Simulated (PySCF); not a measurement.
**Distorted geometries of [Ce(C4H4)H2]−**

[Ce(C4H4)H2]− (singlet in the valence; each metal's 4f electrons, 1 of them, lie in its core potential, out of spins and levels). PySCF 2.14.0, RKS TPSS, Ce lcecp-1-SVP with ECP47, C def2-SVP, H def2-SVP; non-relativistic Hamiltonian with scalar-relativistic core potentials where named; density fitting; no spin-orbit coupling. Relaxed geometry:

```xyz
11

Ce    0.1837    0.0000   -0.6713
C     0.6969    0.7550    1.7116
C    -0.7702    0.7078    1.8667
C    -0.7702   -0.7078    1.8667
C     0.6969   -0.7550    1.7116
H     1.4333    1.4346    2.1650
H    -1.5702    1.4588    1.7805
H    -1.5702   -1.4588    1.7805
H     1.4333   -1.4346    2.1650
H     1.7721    0.0000   -2.3351
H    -1.9306    0.0000   -1.3932
```

Problem. Order these distorted geometries by energy above the relaxed one, lowest first.
A.
```xyz
11

Ce    0.3517    0.1683   -0.7323
C     0.4900    0.7082    1.6887
C    -0.6568    0.7329    1.8865
C    -0.8739   -0.6698    1.7188
C     0.6018   -0.9473    1.6367
H     1.5033    1.5898    2.3735
H    -1.6828    1.5036    1.8342
H    -1.4976   -1.6154    1.8393
H     1.4778   -1.3216    2.1830
H     1.7474   -0.1341   -2.2694
H    -1.8559   -0.0146   -1.5111
```
B.
```xyz
11

Ce    0.3176   -0.0521   -0.8695
C     0.5798    0.7716    1.6232
C    -0.8406    0.7411    1.8151
C    -0.5649   -0.6383    1.8374
C     0.7654   -0.8201    1.7784
H     1.3907    1.5384    2.2481
H    -1.5682    1.4291    1.8954
H    -1.6633   -1.4664    1.8683
H     1.5033   -1.4645    2.1703
H     1.6458   -0.0354   -2.2548
H    -1.9608   -0.0032   -1.4639
```
C.
```xyz
11

Ce    0.1576    0.0004   -0.5711
C     0.6138    0.7990    1.7619
C    -0.5923    0.7394    1.7389
C    -0.7244   -0.8549    1.8910
C     0.5603   -0.7673    1.7567
H     1.4534    1.4722    2.0130
H    -1.5903    1.4811    1.7865
H    -1.6067   -1.3706    1.7006
H     1.6556   -1.4738    2.3163
H     1.6189   -0.1061   -2.3171
H    -1.9409    0.0806   -1.4289
```

Solution. B (3.08 eV), C (4.58 eV), A (5.26 eV).

Problem. Which forces (eV/Å) act in the one that lies 4.58 eV up?

Solution. 
```
Ce   -0.08  -0.44  -2.06
C    15.92  -1.45   0.87
C   -20.28  -1.34   1.70
C    -6.48   5.68   0.85
C    13.04  -0.75   0.86
H    -0.37  -0.12  -0.03
H     2.49  -1.27  -0.41
H    -1.51  -1.82  -0.40
H    -2.97   1.54  -1.52
H     0.18   0.05  -0.09
H     0.07  -0.07   0.23
```
Forces carry noise of the integration grid, about 0.01 to 0.03 eV/Å.

No frequency check is given that shows the relaxed geometry to be a minimum. An lcecp potential fixes the number of 4f electrons, so in runs with it no electron can move into or out of that shell.

Cost: 4 timed runs behind this (inputs of 11 atoms) took 9.1 to 87 s of wall time each, on 2 threads of Intel Xeon 6975P-C (Granite Rapids). The hosts were shared, so the times are rough.
